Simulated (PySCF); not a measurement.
Members of one series of related molecules.

All values: CAM-B3LYP/def2-SVPD (PySCF) at GFN2-xTB geometries, gas phase, one conformer each. Core orbitals are frozen in the response; Δα² is half the sum of the squared differences of the principal polarisabilities.

Task: Rank by dipole moment, highest first.
A. `[NH2:1][CH2:2][CH2:3][SiH2:4][CH2:5][F:6]` with H–N1–C2–C3 169° and -71°, N1–C2–C3–Si4 -41°, C2–C3–Si4–C5 88°, C3–Si4–C5–F6 162°
B. `[NH2:1][CH2:2][CH2:3][NH:4][SiH2:5][SiH2:6][F:7]` with H–N1–C2–C3 62° and -55°, N1–C2–C3–N4 59°, C2–C3–N4–Si5 -139°, C3–N4–Si5–Si6 169°, N4–Si5–Si6–F7 171°
C. `[NH2:1][CH2:2][CH2:3][SiH2:4][SiH2:5][F:6]` with H–N1–C2–C3 174° and -66°, N1–C2–C3–Si4 -57°, C2–C3–Si4–Si5 34°, C3–Si4–Si5–F6 174°

Result: C (5.14 D), A (4.12 D), B (2.02 D).

Task: Rank by HOMO energy, highest first.
A. `C([SiH2]CF)CN`
B. `NCCC[SiH2]F`
C. `NCCN[SiH2][SiH2]F`
D. `NCC[SiH2][SiH2]F`

Result: C (-8.25 eV), B (-8.50 eV), A (-8.87 eV), D (-9.05 eV).

All values together:

```csv
SMILES,change,formula,μ (D),HOMO (eV),LUMO (eV),α (Å³),Δα (Å³),electrons,α per electron (Å³)
NCC[SiH2][SiH2]F,parent,C2H10FNSi2,5.14,-9.05,0.79,12.99,2.69,66,0.197
NCCN[SiH2][SiH2]F,NH inserted into a C-Si bond,C2H11FN2Si2,2.02,-8.25,-0.02,14.09,3.19,74,0.190
NCCC[SiH2]F,Si replaced by C,C3H10FNSi,2.08,-8.50,0.92,10.50,2.22,58,0.181
NCC[SiH2]CF,Si replaced by C,C3H10FNSi,4.12,-8.87,1.06,10.87,1.98,58,0.187
```

Conformers: `[NH2:1][CH2:2][CH2:3][SiH2:4][SiH2:5][F:6]` with H–N1–C2–C3 174° and -66°, N1–C2–C3–Si4 -57°, C2–C3–Si4–Si5 34°, C3–Si4–Si5–F6 174°; `[NH2:1][CH2:2][CH2:3][NH:4][SiH2:5][SiH2:6][F:7]` with H–N1–C2–C3 62° and -55°, N1–C2–C3–N4 59°, C2–C3–N4–Si5 -139°, C3–N4–Si5–Si6 169°, N4–Si5–Si6–F7 171°; `[NH2:1][CH2:2][CH2:3][CH2:4][SiH2:5][F:6]` with H–N1–C2–C3 60° and -59°, N1–C2–C3–C4 -178°, C2–C3–C4–Si5 -64°, C3–C4–Si5–F6 -165°; `[NH2:1][CH2:2][CH2:3][SiH2:4][CH2:5][F:6]` with H–N1–C2–C3 169° and -71°, N1–C2–C3–Si4 -41°, C2–C3–Si4–C5 88°, C3–Si4–C5–F6 162°.

Task: Give the shifts from the parent, `NCC[SiH2][SiH2]F`.

Result: 
| SMILES | change in μ (D) | change in HOMO (eV) | change in LUMO (eV) | change in mean α (Å³) |
| --- | --- | --- | --- | --- |
| NCCN[SiH2][SiH2]F | -3.12 | +0.80 | -0.81 | +1.10 |
| NCCC[SiH2]F | -3.06 | +0.55 | +0.13 | -2.49 |
| NCC[SiH2]CF | -1.02 | +0.18 | +0.27 | -2.12 |

Time and hardware: 4 timed runs behind this (TDDFT CAM-B3LYP/def2-SVPD; inputs of 16 to 18 atoms) took 45 s to 1.8 min of wall time each, on one thread of Arm Neoverse N1 or Arm Neoverse V1. The hosts were shared with other jobs.
